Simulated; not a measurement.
The structure below was handed to an optimiser as a first guess. Cu2F2, start arrangement: twisted.

```xyz
4

Cu    -0.4442    -0.4442    -1.3200
Cu    -0.4442    -0.4442     1.3200
F      1.3324    -0.4442    -1.9626
F     -0.4442     1.3324     1.9626
```
Charge 0, spin multiplicity 1.

**Question.** Does this structure survive relaxation with B3LYP (VWN5)-D3(BJ)/def2-TZVP, restricted, and what comes out?

**Answer.** After 10 energy evaluations the energy has fallen by 1.75 eV and the atoms rearrange to a network that is planar, 4 bonds (2 Cu with 2 neighbours, 2 F with 2 neighbours). Against the start: No longer counted as bonds: Cu1–Cu2 (2.64 → 2.52 Å). Newly counted as bonds: Cu1–F4 (3.73 → 1.99 Å), Cu2–F3 (3.73 → 1.99 Å). The end point (D2h): minimum.

Final geometry:
Bonds (Å): Cu1–F3 1.988, Cu1–F4 1.988, Cu2–F3 1.988, Cu2–F4 1.988; angles (°): F3–Cu1–F4 101.4, F3–Cu2–F4 101.4, Cu1–F3–Cu2 78.6, Cu1–F4–Cu2 78.6.

Bonds are judged by distance (1.2 times the sum of covalent radii, 1.32 for bridging hydrogen, 1.5 where pieces are held stiffly; atoms across a flat four-ring of two O, N, S or halogen bridges, and doubly bridged s-block atoms, are not joined).
